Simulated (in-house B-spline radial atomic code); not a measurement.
## How G0W0 and RPA depend on the start: neutral nobelium

Configuration [Rn] 5f14 7s2. Computed with an all-electron radial atomic-structure program (B-spline basis): all electrons, scalar-relativistic (spin-free one-electron X2C), finite nucleus, each spin shell either full or empty, empty states to l = 9 with an (l + 1/2)⁻⁴ tail; G0W0 by contour deformation at full frequency.

Without the two-electron picture change, the correlation of inner shells comes somewhat too large for so heavy an element.

| start | mean-field 7s (eV) | G0W0 (eV) | QP weight | RPA correlation (Eh) |
| --- | --- | --- | --- | --- |
| Hartree-Fock | -5.629 | -6.649 | 0.940 | -9.319 |
| LDA VWN5 | -4.306 | -6.693 | 0.811 | -9.9802 |
| PBE | -4.095 | -6.636 | 0.773 | -9.9714 |
| PBE0 | -4.650 | -6.709 | 0.871 | -9.7879 |
| r2SCAN | -4.190 | -6.759 | 0.858 | -9.8616 |
| HSE06 | -4.343 | ? | ? | ? |
| B3LYP (VWN-RPA) | -4.614 | -6.716 | 0.860 | -9.8272 |
| SCAN | -4.258 | -6.795 | 0.866 | -9.9062 |
| TPSS | -4.012 | -6.620 | 0.762 | -9.9486 |
| BHandHLYP | -5.133 | ? | ? | ? |
| CAM-B3LYP | -5.642 | -6.743 | 0.924 | -9.7468 |
| LC-wPBE | -6.427 | -6.728 | 0.945 | -9.7442 |
| wB97X | -6.501 | -6.740 | 0.945 | -9.7087 |
| PBEsol | -4.122 | -6.654 | 0.785 | -9.9747 |
| BLYP | -4.028 | -6.620 | 0.757 | -9.9756 |
| r2SCAN0 | -4.726 | -6.738 | 0.892 | -9.7142 |

Question: What G0W0 level, weight and RPA correlation energy follow from the HSE06 start?

Answer: G0W0 level -6.671 eV, weight 0.829, RPA correlation -9.807 hartree.

Question: What G0W0 level, weight and RPA correlation energy follow from the BHandHLYP start?

Answer: G0W0 level -6.701 eV, weight 0.909, RPA correlation -9.6233 hartree.

Question: How much of the dependence on the start does G0W0 remove?

Answer: The mean-field levels span 2.49 eV and the G0W0 levels 0.175 eV. Against 6.626 eV (NIST, measured) the G0W0 removal energies are off by -0.01 to +0.17 eV, with spin-orbit coupling, Breit and QED terms left out.

Time and hardware: 16 timed runs behind this needed 28 to 40 s of wall time each (median 34 s), on one thread (processor not recorded).
